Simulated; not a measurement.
A set of 12 reactions (ligand exchange), with CCSD(T)/CBS values in kJ/mol:

```tsv
reaction	ΔE
`C#C[SiH](Cl)OC` + CH₃NH₂ → `CN[SiH](Cl)OC` + `C#C`	-30.5
`CC(C)[SiH](F)F` + `CO[SiH2]S` → `CO[SiH2]S[SiH](F)F` + `CCC`	-73.2
`[NH2][GeH2][NH][SiH](N)F` + CH₃NH₂ → `CN[SiH](N)F` + `[NH2][GeH2][NH2]`	17.5
`BC1(B)C[SiH2]1` + `[SH][GaH][Cl]` → `B[S][GaH][Cl]` + `BC1C[SiH2]1`	-39.7
`[SiH3][AlH][CH2]CCl` + H–F → `[F][AlH][CH2]CCl` + SiH₄	-187.0
`FC[SiH2][SnH3]` + CH₃OH → `CO[SiH2][SnH3]` + `CF`	-102.2
`N[SiH2][S][GeH3]` + CH₃OH → `CO[SiH2][S][GeH3]` + NH₃	-44.5
`O[SiH2][SiH2]O[SiH3]` + `N=C=O` → `O=C=N[SiH2]O` + `[SiH3]O[SiH3]`	-121.1
`[AlH2][S][SnH3]` + `N[SiH2][GeH3]` → `[AlH2][NH][SiH2][GeH3]` + `[SH][SnH3]`	21.5
`[CH3][GaH][O]CO` + `NCF` → `[CH3][GaH][NH]CF` + `OCO`	23.6
`[CH3][AlH2]` + `C=CCO` → `C=CC[O][AlH2]` + CH₄	-145.4
`O=C[SiH2][SiH2][AlH2]` + CH₃NH₂ → `CN[SiH2]C=O` + `[AlH2][SiH3]`	-38.3
```

Program: an electronic-structure code. Geometries: PBE0-D4/def2-TZVP. ΔE: electronic, gas phase. CCSD(T)/CBS adds triple-zeta CCSD(T) − MP2 to the extrapolated MP2 energy (def2 sets, frozen cores). This one scheme is used for every species. Functionals use def2-TZVPP. B3LYP here is the variant with VWN-RPA as its local correlation; programs differ in this. def2 core potentials past Kr. For Ga, Ge, Sn outer-core shells are correlated without core-valence functions, which leaves a few kJ/mol of doubt a bond. Scalar relativity is left out up to krypton. Each species was taken in one conformer, which may not be the lowest. Close contacts that the SMILES don't draw, and that count in the energies: O···Ga 2.20 Å in `[CH3][GaH][O]CO`.

Task: Give the mean, mean absolute and largest difference (level minus CCSD(T)/CBS, kJ/mol) for: PBE0-D4, PBE, r2SCAN, PBE0, B3LYP, HF/def2-TZVPP, MP2/def2-TZVPP, SCS-MP2/def2-TZVPP, CCSD/def2-TZVPP, HF/def2-QZVPP, MP2/def2-QZVPP, SCS-MP2/def2-QZVPP, HF/CBS(def2), CCSD/CBS(def2). (An estimate is asked.)

Result: The calculation gave: 
| level | mean | mean absolute | largest |
| --- | --- | --- | --- |
| PBE0-D4 | 5.4 | 6.6 | 16.3 |
| PBE | 6.9 | 10.0 | 23.2 |
| r2SCAN | 1.2 | 3.7 | 9.6 |
| PBE0 | 5.0 | 6.9 | 14.0 |
| B3LYP | -2.4 | 3.9 | -13.3 |
| HF/def2-TZVPP | -8.3 | 10.3 | -33.4 |
| MP2/def2-TZVPP | -2.7 | 4.3 | -11.9 |
| SCS-MP2/def2-TZVPP | -3.9 | 5.8 | -14.5 |
| CCSD/def2-TZVPP | -1.2 | 2.8 | -5.9 |
| HF/def2-QZVPP | -9.2 | 11.1 | -34.6 |
| MP2/def2-QZVPP | -3.0 | 3.7 | -11.7 |
| SCS-MP2/def2-QZVPP | -4.2 | 5.3 | -14.2 |
| HF/CBS(def2) | -9.3 | 11.2 | -34.8 |
| CCSD/CBS(def2) | -1.2 | 1.9 | -4.7 |

The largest T1 diagnostic in the set is 0.018, for `N=C=O` (customary mark 0.02).

CCSD(T)/CBS is a level of theory with its own doubt, and the functionals carry their triple-zeta basis error, so these figures describe this set and don't rank the functionals.

Wall-clock times of runs on species here (2 to 14 atoms): PBE0-D4/def2-TZVPP single point (45 runs), 0.15 to 14 s each on 2 to 4 threads, plus one NVIDIA H100 GPU for 6 of the runs; MP2/def2-QZVPP single point (32 runs), 4 to 70 s each on 2 to 4 threads, plus one NVIDIA H100 GPU for 6 of the runs; PBE0-D4/def2-TZVP relaxation (45 runs), 0.76 s to 3.9 min each on 2 to 4 threads, plus one NVIDIA H100 GPU for 7 of the runs; PBE0-D4/def2-TZVP vibrational analysis (32 runs), 1.2 s to 6.4 min each on 2 to 4 threads, plus one NVIDIA H100 GPU for 2 of the runs. They ran on various AMD EPYC, Arm Neoverse and Intel Xeon processors (where recorded). Some hosts and some GPUs were shared, so the times are rough. The program was a development build.
